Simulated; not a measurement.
The numbers below are computed, except where a source is named.
Fractional charge and spin in the 6p shell of radium: the spin-up occupation runs from 2 to 3 and the spin-down occupation from 2 to 3; the fullest corner is Ra, [Hg] 7s2 6p(up 3, down 3). Level of theory: scalar-relativistic Kohn-Sham, r2SCAN, spin-polarised, spherical densities, finite nucleus; meta-GGA in the generalised Kohn-Sham scheme; Fermi nuclear charge, rms radius of each element as measured or else 0.836 A^(1/3) + 0.57 fm (a radial shooting solver on a logarithmic mesh with Libxc functionals). Energy (eV) minus the two flat planes that join the four corners (they meet along the diagonal where the two added fractions sum to one electron); zero is where a piecewise linear energy would lie.

\begin{tabular}{lrrr}
down \ up & 2 & 2.5 & 3 \\ \hline
2 & 0.000 & -1.116 & 0.000 \\
2.5 & -1.116 & 0.273 & -0.999 \\
3 & 0.000 & -0.999 & 0.000 \\
\end{tabular}

Corners above the fullest one (they belong to Ra+ and the next ion): (up 3, down 2) 21.161 eV, (up 2, down 3) 21.161 eV, (up 2, down 2) 51.897 eV. With half an added electron in each spin the energy lies 0.273 eV from the planes, and with half an added electron in spin up alone -1.116 eV. The planes are only a guide here: the flat-plane condition holds for ground states with one frontier orbital, while this shell lies below other occupied shells, so the corners above the fullest one are inner-hole states and not the ground states of those ions.

Time and hardware: 6 timed runs behind this took 0.29 s of wall time each, on one thread (processor not recorded).
